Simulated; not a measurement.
Frontier orbitals of C₄H₁₂FNZr (`C[N](C)[Zr]([CH3])([CH3])[F]`).

Total charge 0; spin multiplicity 1. Correlated methods include outer-core shells of Zr, which these sets cover unevenly. Zr: def2 effective core potential. The geometry is a stationary point of PBE0-D4/def2-TZVP. It is one conformer, not always the lowest. Basis def2-TZVPP.

| functional | HOMO (eV) | LUMO (eV) | gap (eV) |
| --- | --- | --- | --- |
| PBE | -5.45 | -1.79 | 3.66 |
| B97M-V | -5.77 | -1.56 | 4.21 |
| PBE0 | -6.68 | -0.82 | 5.86 |
| r2SCANh | -6.12 | -1.20 | 4.92 |
| r2SCAN0 | -6.83 | -0.68 | 6.15 |
| HSE06 (plane-wave form) | -6.28 | -1.21 | 5.07 |
| ωB97M-V | -8.97 | 0.93 | 9.90 |

From PBE to PBE0 the HOMO moves by −1.23 eV and the LUMO by +0.97 eV, and with ωB97M-V by −3.52 and +2.72 eV, so the gap grows from 3.66 to 9.90 eV with exact exchange. A positive LUMO is unbound and depends on the basis.

Wall times of runs on this molecule (19 atoms): PBE0-D4/def2-TZVPP single point, 11 s; PBE0-D4/def2-TZVP relaxation, 84 s. They ran on one NVIDIA H100 GPU, with 2 threads (processor not recorded). Some GPUs were shared, so the times are rough. The program was a development build.
